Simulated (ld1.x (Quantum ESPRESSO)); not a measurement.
# hydrogen (H): TM semilocal pseudisation with PBE, scalar-relativistic reference atom.

The input file (ld1.x (Quantum ESPRESSO) 7.5):

```
&input
   title='H', zed=1., rel=1, dft='PBE', iswitch=3,
   config='1s1 2p-2',
   nld=2, rlderiv=1.55, eminld=-2.0, emaxld=5.0, deld=0.02
 /
 &inputp
   pseudotype=1, tm=.true., lloc=1,
   nlcc=.false.,
   file_pseudopw='H.pp', file_wfcaegen='ae.wfc', file_wfcncgen='nc.wfc'
 /
2
1S  1  0   1.00   0.00  1.40  1.40  0.0
2P  2  1  -2.00  -0.20  1.15  1.15  0.0
 &test
   configts(1)='1s1'
 /
```

Command:

```bash
ld1.x < H.in > H.out
```

Output (shortened: banner, matrices, multipoles, cross overlaps and the repeated all-electron block are left out):

```
Program LD1 v.7.5
     --------------------------- All-electron run ----------------------------

     H
     scalar relativistic calculation

     atomic number is  1.00
     dft =PBE   lsd =0 sic =0 latt =0  beta=0.20 tr2=1.0E-14
     Exchange-correlation= PBE
                           (   1   4   3   4   0   0   0)
     mesh = 929 r(mesh) =  99.48432 a.u. xmin = -7.00 dx = 0.01250
     1 Ry =  13.60569312 eV, c = 137.03599908

     n l     nl                  e(Ry)          e(Ha)          e(eV)
     1 0     1S 1( 1.00)        -0.4772        -0.2386        -6.4927

     final scf error:  1.6E-15 reached in  21 iterations

     Etot =      -0.917879 Ry,      -0.458940 Ha,     -12.488386 eV

     Ekin =       0.894520 Ry,       0.447260 Ha,      12.170568 eV
     Encl =      -1.889285 Ry,      -0.944642 Ha,     -25.705025 eV
     Eh   =       0.579625 Ry,       0.289813 Ha,       7.886206 eV
     Exc  =      -0.502741 Ry,      -0.251370 Ha,      -6.840135 eV

     normalization and overlap integrals

     s(1S/1S) =  1.000000  <r> =   1.6358  <r2> =    3.6635  r(max) =   1.0253

     ------------------------ End of All-electron run ------------------------

     --------------------- Generating NC pseudopotential ---------------------

      Generating local pot.: lloc=1, matching radius rcloc =   1.1500

      Wfc   1S  rcut= 1.384  Using Troullier-Martins method

     ------------------- End of pseudopotential generation -------------------

     Computing logarithmic derivative in   1.55857
     Computing logarithmic derivative in   1.55857
     Computing the partial wave expansion
     R is outside the sphere for l=    0 j= 0.00
       no projector for channel:   1

     ---------------------- Testing the pseudopotential ----------------------

     H
     scalar relativistic calculation

     atomic number is  1.00   valence charge is  1.00
     dft =PBE   lsd =0 sic =0 latt =0  beta=0.20 tr2=1.0E-14
     mesh = 929 r(mesh) =  99.48432 xmin = -7.00 dx = 0.01250

     n l     nl             e AE (Ry)        e PS (Ry)    De AE-PS (Ry)
     1 0     1S   1( 1.00)       -0.47721       -0.47721        0.00000

     eps = 7.8E-17  iter =  4

     Etot =      -0.917879 Ry,      -0.458940 Ha,     -12.488386 eV
     Etotps =    -0.916310 Ry,      -0.458155 Ha,     -12.467034 eV

     Ekin =       0.857855 Ry,       0.428928 Ha,      11.671715 eV
     Encl =      -1.730398 Ry,      -0.865199 Ha,     -23.543267 eV
     Ehrt =       0.577669 Ry,       0.288835 Ha,       7.859588 eV
     Ecxc =      -0.500147 Ry,      -0.250073 Ha,      -6.804845 eV
     Epseu=      -0.121289 Ry,      -0.060645 Ha,      -1.650224 eV

     ---------------------- End of pseudopotential test ----------------------
```

Generation and configuration tests took about 0.28 s on one core of a shared server CPU.
